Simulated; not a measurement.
`C[CH2][Al]([OH])[Cl]` → `[OH][AlH][Cl]` + `C=C` at 500 K and 1 bar (β-hydride elimination).

Isolated molecules relaxed with PBE0-D4/def2-TZVP; ΔE leaves out vibrations. CCSD(T)/CBS is the MP2 limit (def2-TZVPP, def2-QZVPP) plus CCSD(T) − MP2 in def2-TZVPP, frozen cores. This one scheme is used for every species. One conformer a species, not always the lowest.

| species | CCSD(T)/CBS energy (Eh) | H − E (kJ/mol) | S (J/(mol·K)) |
| --- | --- | --- | --- |
| `C[CH2][Al]([OH])[Cl]` | -856.82954 | 260.6 | 442.7 |
| `[OH][AlH][Cl]` | -778.29577 | 87.7 | 327.6 |
| `C=C` | -78.48111 | 155.1 | 245.3 |

H − E and S are ideal-gas, rigid-rotor, harmonic terms from PBE0-D4/def2-TZVP, for one conformer and one mirror image of each species. 1 Eh = 2625.50 kJ/mol, R = 8.31446 J/(mol·K).

By hand: ΔE, ΔH, ΔS and ΔG.

ΔE = (-778.29577) + (-78.48111) − (-856.82954) = 0.05266 Eh = 138.3 kJ/mol. Δ(H − E) = 87.7 + 155.1 − 260.6 = -17.8, so ΔH = 120.5 kJ/mol. ΔS = 327.6 + 245.3 − 442.7 = 130.2 J/(mol·K). ΔG = 120.5 − 500 × (130.2)/1000 = 55.4 kJ/mol.

By hand: the equilibrium constant, and the temperature at which ΔG would vanish if ΔH and ΔS stayed fixed.

log₁₀ K = −ΔG/(RT ln 10) = -5.8. ΔG = 0 at ΔH/ΔS = 925 K.

The number of gas molecules changes by +1, which sets the sign of ΔS. A doubt of 5 kJ/mol in ΔE shifts log₁₀ K by 0.5 here. Other conformers and mirror images would add mixing entropy, several J/(mol·K) or more a flexible species. Modes under 60 cm⁻¹, often nearly free rotors, make the harmonic entropy too high. These are equilibria of isolated gas molecules and say nothing of rates. Largest T1 diagnostic: 0.011 (customary marks: 0.02 for closed shells, 0.045 for open ones).

Wall-clock times of runs on species here (5 to 11 atoms): PBE0-D4/def2-TZVPP single point (3 runs), 0.5 to 3 s each on 2 to 4 threads; PBE0-D4/def2-TZVP relaxation (3 runs), 2.9 to 62 s each on 2 to 4 threads; PBE0-D4/def2-TZVP vibrational analysis (3 runs), 12 s to 2.5 min each on 2 to 4 threads; CCSD(T)/def2-QZVPP single point (2 runs), 7 s to 3.2 min each on 2 threads, plus one NVIDIA H100 GPU for one of the runs. They ran on AMD EPYC 7R13 or Arm Neoverse V2 (where recorded). Some hosts and some GPUs were shared, and the program was a development build.
